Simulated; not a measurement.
At I, 85 electrons, occupied as [Hg] 6p5 (the NIST ground configuration).

All-electron calculation, Dirac Kohn-Sham, PBE, spin-unpolarised, spherical densities, finite nucleus; open shells are shared between the two j in proportion to 2j + 1; Fermi nuclear charge, rms radius 5.5391 fm. Program: a radial shooting solver on a logarithmic mesh with Libxc functionals.

Energy parts (eV):
part                       energy
total                  -623672.22
kinetic                 735268.76
electron-nucleus      -1585971.40
Hartree                 238338.92
exchange-correlation    -11308.50

Orbitals (lengths in bohr, moments of r in powers of bohr; r(90%) holds 90 % of the orbital's charge):
orbital     occ.  eigenvalue (eV)  r(90%)   <1/r>      <r>
1s1/2          2        -95671.11  0.0281   107.1  0.01529
2s1/2          2        -17328.99   0.100   26.67  0.06359
2p1/2          2        -16673.67  0.0872   26.64  0.05196
2p3/2          4        -14073.98  0.0995   20.80  0.06126
3s1/2          2        -4227.331   0.244   9.767   0.1653
3p1/2          2        -3928.422   0.235   9.680   0.1559
3p3/2          4        -3342.388   0.259   8.149   0.1728
3d3/2          4        -2852.493   0.233   8.051   0.1498
3d5/2          6        -2729.244   0.239   7.719   0.1548
4s1/2          2        -995.3447   0.521   4.162   0.3632
4p1/2          2        -863.7898   0.527   4.054   0.3633
4p3/2          4        -717.4480   0.576   3.526   0.3983
4d3/2          4        -503.4171   0.595   3.334   0.4000
4d5/2          6        -476.1233   0.610   3.218   0.4110
4f5/2          6        -197.2499   0.653   2.906   0.4149
4f7/2          8        -190.7561   0.662   2.861   0.4208
5s1/2          2        -185.5367    1.12   1.769   0.7897
5p1/2          2        -138.4966    1.20   1.651   0.8349
5p3/2          4        -108.7041    1.32   1.458   0.9206
5d3/2          4         -41.7104    1.64   1.196    1.103
5d5/2          6         -37.7981    1.70   1.153    1.140
6s1/2          2         -19.2114    2.84  0.6640    1.959
6p1/2    1.66667          -8.8538    3.54  0.5430    2.375
6p3/2    3.33333          -5.8925    4.15  0.4625    2.758

The highest occupied level is 6p3/2 at -5.893 eV. Summed over all electrons, <r^2> = 76.71 bohr^2, which gives a Langevin (diamagnetic) susceptibility term of -60.8 x 10^-6 cm^3/mol. The density falls to 0.001 e/bohr^3 at r = 4.67 bohr. The electron density at the nucleus is 3.503e+06 e/bohr^3. For comparison, the ionisation energy in NIST's Atomic Spectra Database is 9.318 eV (measured). In exact Kohn-Sham theory the highest level is minus the ionisation energy, but local and semilocal functionals leave it too shallow, through self-interaction and a potential that decays too fast; potentials with the right tail come closer.

Beside tabulated values, note that spin-unpolarised runs miss the spin-polarisation part of the exchange energy of open shells.

Timing: the run behind this took 0.17 s of wall time on one thread (processor not recorded).
